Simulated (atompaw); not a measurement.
# Pseudopotential generation for Pu: PAW (atompaw), PBEsol, scalar-relativistic.

* Element: Pu
* Generator: atompaw 4.2.0.5
* Type: PAW
* Functional: PBEsol
* Relativity: scalar-relativistic
* Frozen core: [Rn]
* Valence charge: 8
* Reference configuration: 5f6 6d0 7s2 7p0
* Partial waves: 7s (bound): rc 3.00 bohr; 7s channel at 3.05 Ry: rc 3.00 bohr; 7p (bound, empty): rc 3.00 bohr; 7p channel at 1.2 Ry: rc 3.00 bohr; 6d (bound, empty): rc 3.00 bohr; 6d channel at 0.9 Ry: rc 3.00 bohr; 5f (bound): rc 3.00 bohr; 5f channel at 2.6 Ry: rc 3.00 bohr
* Local potential: bessel scheme, radius 2.20 bohr
* Core correction: smooth core density matched at 1.85 bohr
* Augmentation charge: sinc compensation charge, radius 2.40 bohr; PAW radius 3.00 bohr; waves and projectors: custom polynom gramschmidtortho

All-electron outer shells of the reference configuration (PBEsol, scalar-relativistic, ld1.x):

```csv
shell,level (eV),outermost node (bohr),outermost maximum (bohr)
6s,-49.08,0.75,1.29
6p,-22.41,0.85,1.56
7s,-3.88,1.69,3.47
5f,-2.00,0.42,0.99
6d,-1.34,1.03,2.48
7p,-0.93,2.18,5.11
```

**Question.** Does the generator finish with these settings?

**Answer.** Yes, a potential is produced.

**Question.** Estimate the cutoffs (Ry, on a coarse ladder) from which the occupation-weighted sum of valence levels, in a spherical-Bessel basis at the reference potential, stays within 10 and 1 mRy of its value at 400 Ry.

**Answer.** 15 Ry and 25 Ry.

**Question.** Does the potential have ghost states?

**Answer.** Ghost states, extra bound levels that the all-electron valence spectrum of the same l lacks: s at -98.4 eV, p at -22.3 eV. A true bound ghost makes a file unfit for plane-wave use.

**Question.** Is the overlap operator S = 1 + Σ q|β⟩⟨β| positive definite (Bessel basis up to 400 Ry)?

**Answer.** Yes: its lowest eigenvalue is 0.08 (s channel).

**Question.** Which valence shell sets the plane-wave cutoff?

**Answer.** 5f: its level needs 18 Ry to come within 1 mRy, against 6 Ry for 7s.

Cost: the atompaw run behind this took 23 s of wall time on one thread (processor not recorded).
